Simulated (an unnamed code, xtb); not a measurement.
# Two structures of C2H3GaZn

Structure X is a singlet given by its coordinates and structure Y is `C=[C]([ZnH])[Ga]`, a singlet. Both are isolated molecules in the gas phase, relaxed with PBE0-D3(BJ)/pcseg-1.

X (Å):

```csv
atom,x (Å),y (Å),z (Å)
C,-1.3721,2.8273,-1.0120
C,-0.3622,3.5167,-1.5576
Ga,0.6047,3.5145,0.1992
Zn,-1.6359,2.1399,0.8762
H,-2.3084,1.4349,2.0845
H,-2.2613,2.5282,-1.5913
H,-0.3233,3.8400,-2.6000
```

Close contacts (Å): C1–C2 1.34, C1–Zn4 2.03, C2–Ga3 2.01, Ga3–Zn4 2.71, C1–H6 1.10, C2–H7 1.09, Zn4–H5 1.55.

Y (Å):

```csv
atom,x (Å),y (Å),z (Å)
C,-1.6647,2.1331,0.2553
C,-0.6890,2.8510,-0.3413
Ga,0.9165,2.5270,0.8864
Zn,-0.9494,3.8734,-1.9633
H,-1.4987,1.5517,1.1862
H,-2.7012,2.0416,-0.0959
H,-1.0699,4.7175,-3.2578
```

Runs give these differences E(Y) − E(X): GFN2-xTB −2.71 kcal/mol; HF/STO-3G +25.83 kcal/mol (at GFN2-xTB geometries); r2SCAN-D4/def2-SVP +7.88 kcal/mol (at GFN2-xTB geometries).

Task: Estimate which is lower in electronic energy at CCSD(T)/def2-SVP + ΔMP2/def2-TZVPP, and by roughly how much.

Result: Too close to call at this level: CCSD(T)/def2-SVP + ΔMP2/def2-TZVPP gives E(Y) − E(X) = +0.56 kcal/mol.

How the difference moves with the method:

```csv
level,geometry,E(Y) − E(X) (kcal/mol),departure from the last row (kcal/mol),"job, with rough time for the two"
GFN2-xTB,GFN2-xTB,−2.71,−3.27,optimisation
HF/STO-3G,GFN2-xTB,+25.83,+25.27,"single point, 18 s"
r2SCAN-D4/def2-SVP,GFN2-xTB,+7.88,+7.32,"single point, 7.2 s"
PBE0-D3(BJ)/pcseg-1,PBE0-D3(BJ)/pcseg-1,+1.87,+1.31,"optimisation, 1.8 min"
HF/def2-SVP,PBE0-D3(BJ)/pcseg-1,−4.53,−5.09,part of the CCSD(T) run
MP2/def2-SVP,PBE0-D3(BJ)/pcseg-1,+2.58,+2.02,part of the CCSD(T) run
CCSD(T)/def2-SVP,PBE0-D3(BJ)/pcseg-1,+1.46,+0.90,single point
CCSD(T)/def2-SVP + ΔMP2/def2-TZVPP,PBE0-D3(BJ)/pcseg-1,+0.56,,"single point, 92 s"
```

The largest departure from CCSD(T)/def2-SVP + ΔMP2/def2-TZVPP is that of HF/STO-3G, 25.27 kcal/mol. The last row adds to CCSD(T) the change of the MP2 difference between the two basis sets, here −0.90 kcal/mol.

With harmonic frequencies from PBE0-D3(BJ)/pcseg-1 (ideal gas, rigid rotor, one conformer each, 298.15 K, 1 atm): the zero-point term adds +0.25 kcal/mol; ΔH is +0.95 and ΔG +0.27 kcal/mol.

The correlated steps freeze 16 core orbitals; the filled d shell of Ga is correlated; the last core shell of Zn is correlated, in a basis made for valence electrons. Codes used: unnamed code, xtb 6.7.1; the last row on 2 threads of Intel(R) Xeon(R) Processor @ 2.50GHz (Skylake/Cascade Lake) on a shared host.
